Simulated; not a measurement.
Results of a calculation; reference values are marked as such.
Species: the gallium ion Ga+. Configuration: [Ar] 3d10 4s2. Code: a radial shooting solver on a logarithmic mesh with Libxc functionals. Model: Dirac Kohn-Sham, PBE, spin-unpolarised, spherical densities, finite nucleus; Fermi nuclear charge, rms radius 3.9973 fm.

Unscreened Slater integrals over Kohn-Sham orbitals (hartree). Large and small components are both included.

integral,value
"F0(4s1/2,4s1/2)",0.40735
"F0(4s1/2,3d5/2)",0.51926
"G2(4s1/2,3d5/2)",0.054409
"F0(4s1/2,3d3/2)",0.51968
"G2(4s1/2,3d3/2)",0.053542
"F0(4s1/2,3p3/2)",0.52767
"G1(4s1/2,3p3/2)",0.029699
"F0(3d5/2,3d5/2)",1.1526
"F2(3d5/2,3d5/2)",0.52902
"F4(3d5/2,3d5/2)",0.32835
"F0(3d5/2,3d3/2)",1.1569
"F2(3d5/2,3d3/2)",0.53104
"G2(3d5/2,3d3/2)",0.53034
"G4(3d5/2,3d3/2)",0.32921
"F0(3d5/2,3p3/2)",1.2288
"F2(3d5/2,3p3/2)",0.57695
"G1(3d5/2,3p3/2)",0.70982
"G3(3d5/2,3p3/2)",0.43126
"F0(3d3/2,3d3/2)",1.1612
"F2(3d3/2,3d3/2)",0.53309
"F0(3d3/2,3p3/2)",1.2335
"F2(3d3/2,3p3/2)",0.57923
"G1(3d3/2,3p3/2)",0.71197
"G3(3d3/2,3p3/2)",0.43268
"F0(3p3/2,3p3/2)",1.3246
"F2(3p3/2,3p3/2)",0.66062

Run time: the calculation behind this took 0.12 s (wall time) on one thread (processor not recorded).
